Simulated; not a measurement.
Reaction (substitution at a C–Se bond): `[CH3][GeH2][Se]C` + `C=C([SiH3])S` → `C=C([SiH3])SC` + `[CH3][GeH2][SeH]`

Computed with an electronic-structure code on PBE0-D4/def2-TZVP structures; ΔE is electronic, products minus reactants. CCSD(T)/CBS adds triple-zeta CCSD(T) − MP2 to the extrapolated MP2 energy (def2 sets, frozen cores). Functionals use def2-TZVPP. For Ge, Se outer-core shells are correlated without core-valence functions, which leaves a few kJ/mol of doubt a bond. Scalar relativity is left out up to krypton. Each species was taken in one conformer, which may not be the lowest.

| level | ΔE (eV) |
| --- | --- |
| PBE0-D4 | -0.07 |
| HF/def2-QZVPP | -0.04 |

Task: What does CCSD(T)/CBS give? (Best estimate.)

Result: Computed: -0.04 eV. The listed levels differ from it by -0.03, 0.00 eV.

Largest T1 diagnostic among the species: 0.012.

CCSD(T)/CBS has its own doubt, a few kJ/mol and more with outer-core shells, so smaller differences from it don't rank the levels.

Wall times of runs on species here (9 to 13 atoms): PBE0-D4/def2-TZVPP single point (4 runs), 1.6 to 8.5 s each; PBE0-D4/def2-TZVP vibrational analysis (3 runs), 64 s to 7.1 min each. They ran on 2 to 4 threads of Arm Neoverse V2 (where recorded). Some hosts were shared with other jobs. The program was a development build.
